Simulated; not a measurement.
Results of a calculation; reference values are marked as such.
Problem. Excited configurations of neutral dubnium: one electron is placed in a higher orbital outside [Rn] 5f14 6d2 7s2. The ground configuration is [Rn] 5f14 6d3 7s2. Code: a radial shooting solver on a logarithmic mesh with Libxc functionals. Model: scalar-relativistic Kohn-Sham, PBE, spin-unpolarised, spherical densities, point nucleus. Excitation = E - E(ground); binding = E(ion) - E, where the ion is the core of charge +1; n* = 1/sqrt(2 binding) in atomic units, and the quantum defect is n - n*.

| outer orbital | excitation (eV) | binding (eV) | n* | quantum defect | eigenvalue (eV) | <r> (bohr) |
|---|---|---|---|---|---|---|
| 6f | 5.690 | 0.921 | 3.844 | 2.156 | -0.430 | 16.99 |
| 7d | 5.064 | 1.546 | 2.966 | 4.034 | -0.722 | 10.85 |
| 7f | 5.967 | 0.643 | 4.599 | 2.401 | -0.367 | 28.57 |

Estimate the row for 7p.

Solution. excitation (eV) 2.316; binding (eV) 4.294; n* 1.780; quantum defect 5.220; eigenvalue (eV) -2.104; <r> (bohr) 4.751. The Delta-SCF ionisation energy is 6.610 eV (NIST Atomic Spectra Database: 6.8 eV, theoretical). Self-interaction in the functional shifts the binding energies and quantum defects, so they are the method's values and not measured ones. Spin polarisation and multiplet splitting are left out, so open shells lie too high by an amount that depends on their filling. Spin-orbit splitting is averaged out at the scalar-relativistic level.

Beside tabulated values, note that spin-unpolarised runs miss the spin-polarisation part of the exchange energy of open shells, and scalar-relativistic runs lack spin-orbit coupling.

Cost: 6 timed runs behind this took 0.17 to 0.25 s of wall time each (median 0.18 s), on one thread (processor not recorded).
